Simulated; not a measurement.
Pa4+, 87 electrons, occupied as [Rn] 5f1. Method: Dirac Kohn-Sham, PBEsol, spin-unpolarised, spherical densities, finite nucleus; open shells fill j = l - 1/2 first; Fermi nuclear charge, rms radius 5.6995 fm; computed with a radial shooting solver on a logarithmic mesh with Libxc functionals.

Normalised radial functions P(r) = r R(r) (large component), r in bohr:

r           6p1/2    5f7/2
0.00136    0.0137   0.0000
0.002146   0.0214   0.0000
0.003385   0.0342   0.0000
0.005299   0.0549   0.0000
0.00836    0.0879   0.0000
0.01319    0.1326   0.0003
0.02064    0.1723   0.0013
0.03257    0.1581   0.0063
0.05139    0.0175   0.0261
0.08043   -0.2000   0.0881
0.1269    -0.1769   0.2323
0.2002     0.2372   0.4090
0.3134     0.2210   0.3624
0.4944    -0.4389  -0.1240
0.7801    -0.1564  -0.7304
1.221      0.8060  -0.8825
1.926      0.7666  -0.5740
3.039      0.1967  -0.1924
4.757      0.0118  -0.0254
7.506      0.0001  -0.0007

6p1/2: eigenvalue -63.411 eV, 4 radial nodes at r = 0.0533, 0.158, 0.367, 0.836 bohr, <r> = 1.63 bohr, 90 % of the charge inside 2.32 bohr. 5f7/2 (empty): eigenvalue -37.367 eV, 1 radial node at r = 0.452 bohr, <r> = 1.40 bohr, 90 % of the charge inside 2.20 bohr.

Time and hardware: the run behind this took 0.26 s of wall time on one thread (processor not recorded).
